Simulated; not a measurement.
C2H6O2, triplet, at the geometry of the source list (a higher spin typed on purpose: for a closed-shell molecule this is an excited state). Base run: the program with HF/6-31G*.

Geometry (Å):
```xyz
10

O      1.3026    -0.6877     0.1637
C      0.5477     0.4868    -0.0730
C     -0.8932     0.0509    -0.3401
O     -1.4448    -0.6133     0.7647
H      2.2143    -0.4481     0.3494
H      0.5752     1.1441     0.8061
H      0.9350     1.0338    -0.9426
H     -1.5196     0.9254    -0.5255
H     -0.9058    -0.5978    -1.2274
H     -0.8114    -1.2942     1.0245
```
Charge 0, spin multiplicity 3.
Orbitals are unrestricted.
All else is at the program's defaults.
Base energy -228.65756 Eh.

The base run was repeated with changes; each row names its change, and settings that it needs were set with it.

```tsv
change	ΔE vs base (mEh)	outcome
base	0.000	converged
lower_state_search = full	0.000	converged
fitting.mean_field = def2-universal-JKFIT	0.106	converged
fitting.mean_field = cc-pVTZ-JKFIT	0.051	converged
point_charge = charge:-1.0 position_ang:-1.1466, 0.2708, -5.1531	-11.566	converged
nuclear_model = gaussian	0.031	converged
forces = on	0.000	converged
point_charge = charge:0.5 position_ang:5.2409, -0.6689, 0.1682	-16.281	converged
accuracy = high	-0.006	converged
lower_state_search = light	0.000	converged
lower_state_search = off	18.604	another SCF solution
```

A guess, shift, damping, solver or small numerical setting can't move a converged solution much, so rows marked as another SCF solution ended in a different state.
